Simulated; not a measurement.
The numbers below are computed, except where a source is named.
Species: Pa. Configuration: [Rn] 5f2 6d1 7s2 (the NIST ground configuration).

Code: a radial shooting solver on a logarithmic mesh with Libxc functionals. Model: Dirac Kohn-Sham, PBE, spin-unpolarised, spherical densities, point nucleus; open shells are shared between the two j in proportion to 2j + 1.

Energy parts (hartree):
| part | energy |
|---|---|
| total | -27302.0064 |
| kinetic | 33309.9827 |
| electron-nucleus | -70347.3861 |
| Hartree | 10204.5191 |
| exchange-correlation | -469.1222 |

Orbitals (lengths in bohr, moments of r in powers of bohr; <r^-3> diverges for s and p1/2; r(max) is where P^2 peaks):
orbital      occ.  eigenvalue (hartree)       <r^4>  <r^-3>   <1/r>    r(max)
1s1/2           2             -4145.098   2.070e-07       -   120.7  0.008271
2s1/2           2             -770.8699  0.00002828       -   30.41   0.04933
2p1/2           2             -742.8580  0.00001625       -   30.30   0.03532
2p3/2           4             -609.5461  0.00003017   33950   22.50   0.04413
3s1/2           2             -193.8169    0.001007       -   11.07    0.1392
3p1/2           2             -181.1343   0.0008570       -   10.96    0.1290
3p3/2           4             -150.5066    0.001346    8381   8.902    0.1465
3d3/2           4             -130.4272   0.0008547    1489   8.805    0.1128
3d5/2           6             -124.1813   0.0009731    1153   8.386    0.1174
4s1/2           2             -49.00227     0.02059       -   4.739    0.3101
4p1/2           2             -43.31605     0.02107       -   4.624    0.3062
4p3/2           4             -35.37726     0.03182    2195   3.916    0.3404
4d3/2           4             -26.32167     0.03371   364.8   3.735    0.3284
4d5/2           6             -24.85821     0.03781   275.1   3.588    0.3383
4f5/2           6             -12.97010     0.04149   67.24   3.315    0.2888
4f7/2           8             -12.59289     0.04390   63.01   3.260    0.2931
5s1/2           2             -10.77736      0.3812       -   2.090    0.6473
5p1/2           2              -8.59559      0.4628       -   1.977    0.6672
5p3/2           4              -6.74939      0.7060   508.5   1.716    0.7390
5d3/2           4              -3.56655       1.237   69.05   1.491    0.8026
5d5/2           6              -3.29444       1.406   51.35   1.437    0.8264
6s1/2           2              -1.66961       9.381       -  0.8792     1.386
6p1/2           2              -1.04734       15.63       -  0.7751     1.517
6p3/2           4              -0.74774       27.03   79.09  0.6662     1.711
7s1/2           2              -0.15325       580.6       -  0.3033     3.563
6d3/2         0.4              -0.09759       301.7   4.521  0.4044     2.403
5f5/2    0.857143              -0.09713       29.55   4.886  0.8626     1.103
6d5/2         0.6              -0.08062       402.5   3.091  0.3788     2.533
5f7/2     1.14286              -0.07153       38.90   4.395  0.8340     1.126

The highest occupied level is 5f7/2 at -1.946 eV. The density falls to 0.001 e/bohr^3 at r = 5.43 bohr. Summed over all electrons, <r^2> = 107.2 bohr^2, which gives a Langevin (diamagnetic) susceptibility term of -84.9 x 10^-6 cm^3/mol.

Time and hardware: the run behind this needed 0.25 s of wall time on one thread (processor not recorded).
